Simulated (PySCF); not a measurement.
C6H10OSi2.
Cartesian coordinates in Å at the GFN2-xTB level; atoms count from 1:
```
atom  x, y, z in Å
C1     3.1716   -0.1509    0.4099
C2     2.1355   -0.4848   -0.3353
C3     1.1546    0.4921   -0.9151
C4    -0.1958    0.2319   -0.3216
C5    -1.1381   -0.4461   -0.9909
C6    -2.4523   -0.7456   -0.4111
O7    -3.2991   -1.3815   -1.0082
Si8   -2.7204   -0.0504    1.3812
Si9   -0.5834    0.8077    1.4545
H10    3.3935    0.8768    0.6467
H11    3.8493   -0.8882    0.8055
H12    1.9286   -1.5232   -0.5599
H13    1.1245    0.3667   -2.0021
H14    1.4723    1.5101   -0.6818
H15   -0.9749   -0.8068   -2.0019
H16   -3.0772   -1.1601    2.2666
H17   -3.8514    0.8794    1.3568
H18    0.4206    0.2203    2.3498
H19   -0.3676    2.2615    1.4907
```

Hirshfeld charges (e) from the PBE0/pcSseg-1 density (PySCF), one withheld:

| atom | bonded to | charge |
| --- | --- | --- |
| C1 | C2 H10 H11 | -0.0961 |
| C2 | C1 C3 H12 | -0.0319 |
| C3 | C2 C4 H13 H14 | -0.0669 |
| C4 | C3 C5 Si9 | -0.0479 |
| C5 | C4 C6 H15 | -0.0619 |
| C6 | C5 O7 Si8 | +0.0629 |
| O7 | C6 | ? |
| Si8 | C6 Si9 H16 H17 | +0.2300 |
| Si9 | Si8 C4 H18 H19 | +0.2264 |
| H10 | C1 | +0.0469 |
| H11 | C1 | +0.0502 |
| H12 | C2 | +0.0459 |
| H13 | C3 | +0.0502 |
| H14 | C3 | +0.0487 |
| H15 | C5 | +0.0500 |
| H16 | Si8 | -0.0638 |
| H17 | Si8 | -0.0638 |
| H18 | Si9 | -0.0729 |
| H19 | Si9 | -0.0733 |

Task: What is the charge on O7?

Result: The charges add up to the total charge, 0. The others sum to +0.2327, which leaves -0.2327 e for O7 (carbonyl oxygen); the computed value is -0.2324, the difference coming from rounding and the integration grid.

Task: Add each hydrogen's charge to the atom that carries it.

Result: C1 +0.0010, C2 +0.0140, C3 +0.0320, C5 -0.0119, Si8 +0.1024, Si9 +0.0802. Atoms without hydrogen keep their charges.

Task: Across which bond do the charges differ most?

Result: Si9–H19: +0.2264 on Si9 against -0.0733 on H19, a difference of 0.2997 e (Si9–H18 within 0.003 e of it). The lower charge is on the more electronegative element of the two (Pauling values: H 2.20, Si 1.90).

Task: Take the bonds between elements whose Pauling electronegativities differ by more than 0.25. In how many does the more electronegative atom carry the lower charge?

Result: In 13 of 13.

Task: How much positive and how much negative charge does this set hold in all?

Result: +0.8112 e on 9 atoms and -0.8109 e on 10.

The Hirshfeld scheme divides the density at each point in proportion to the densities of the neutral, spherically averaged free atoms. The structure is a single GFN2-xTB conformer in the gas phase; no vibrational or solvent corrections.

Cost: the PBE0/pcSseg-1 NMR shielding run behind this (19 atoms in its input) took 3.2 min (wall time) on one thread of Intel Xeon at 2.5 GHz, with a peak memory of 1.1 GiB. The host was shared with other jobs, which can slow a run.
